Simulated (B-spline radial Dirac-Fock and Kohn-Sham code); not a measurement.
**At¹⁶⁺: L2-M45M45 lines in intermediate coupling**

System: At¹⁶⁺ in the configuration [Xe] 4f14 5d1.

These are calculated numbers from a B-spline atomic structure program; the model is Dirac-Fock ΔSCF + Breit + QED. The two-hole levels come from diagonalising the Coulomb interaction among the jj configurations; intensities are independent-particle Coulomb rates. Kinetic energies are from the vacuum level. The model has no electron correlation. Open outer shells are spectators and are not coupled to the holes.

| kinetic energy (eV) | J | leading jj holes (weight) | leading LS term (weight) |
| --- | --- | --- | --- |
| 10504.0 | 0 | M4M4 (0.99) | ³P0 (0.53) |
| 10531.8 | 2 | M4M4 (1.00) | ³F2 (0.62) |
| 10642.4 | 4 | M4M5 (1.00) | ¹G4 (0.85) |
| 10643.6 | 1 | M4M5 (1.00) | ³P1 (1.00) |
| 10648.9 | 2 | M4M5 (1.00) | ³P2 (0.51) |
| 10660.1 | 3 | M4M5 (1.00) | ³F3 (1.00) |
| 10745.9 | 0 | M5M5 (0.99) | ¹S0 (0.53) |
| 10769.1 | 2 | M5M5 (1.00) | ¹D2 (0.49) |
| 10779.1 | 4 | M5M5 (1.00) | ³F4 (0.85) |

The intensity is shared as follows: 10642.4 eV 67.8 %, 10531.8 eV 17.2 %, 10660.1 eV 8.4 %, 10504.0 eV 2.0 %, 10769.1 eV 1.6 %, 10648.9 eV 1.3 %, 10643.6 eV 1.1 %, 10779.1 eV 0.5 %, 10745.9 eV 0.2 %.

The strongest line, by its leading LS label ¹G4, lies at 10642.4 eV. The mean weight of the leading component is 1.00 in jj and 0.71 in LS coupling, so jj labels describe these levels better.
